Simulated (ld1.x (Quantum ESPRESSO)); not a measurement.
Li (Z = 3): PAW pseudisation with PBEsol, scalar-relativistic reference atom.

| Quantity | Value |
| --- | --- |
| Element | Li (Z = 3) |
| Generator | ld1.x (Quantum ESPRESSO) 7.5 |
| Type | PAW |
| Functional | PBEsol |
| Relativity | scalar-relativistic |
| Frozen core | [He] |
| Valence charge | 1 |
| Reference configuration | 2s1 2p0 |
| Partial waves | 2s (bound): rcut 1.90, rcutus 2.60 bohr; 2s channel at 1.35 Ry: rcut 1.90, rcutus 2.60 bohr; 2p (bound, empty): rcut 4.45, rcutus 4.80 bohr; 2p channel at 0.8 Ry: rcut 4.45, rcutus 4.80 bohr; 3d channel at 0.35 Ry: rcut 3.10, rcutus 3.90 bohr; 3d channel at 2.3 Ry: rcut 3.10, rcutus 3.90 bohr |
| Local potential | all-electron potential smoothed inside 4.60 bohr (lloc = -1) |
| Core correction | Bessel-smoothed model core, default radius (core density twice the valence density) |
| Augmentation charge | GAUSS, radius 1.50 bohr |

All-electron outer shells of the reference configuration (PBEsol, scalar-relativistic, ld1.x):

```
shell  level (eV)  outermost node (bohr)  outermost maximum (bohr)
   1s      -51.37                      –                      0.36
   2s       -2.82                   0.84                      3.16
   2p       -1.06                      –                      3.91
```

**Question.** Does this generation succeed?

**Answer.** No. ld1.x (Quantum ESPRESSO) 7.5 stopped with "run_pseudo: Errors in PS-KS equation": the pseudo-atom solver did not find the valence states with the expected number of nodes, which is the usual sign of a ghost state. Before that it printed "Warning: n=1, l=0 expected 0 nodes, found 1".

Timing: the calculation behind this lasted 0.31 s of wall time on one thread (processor not recorded).
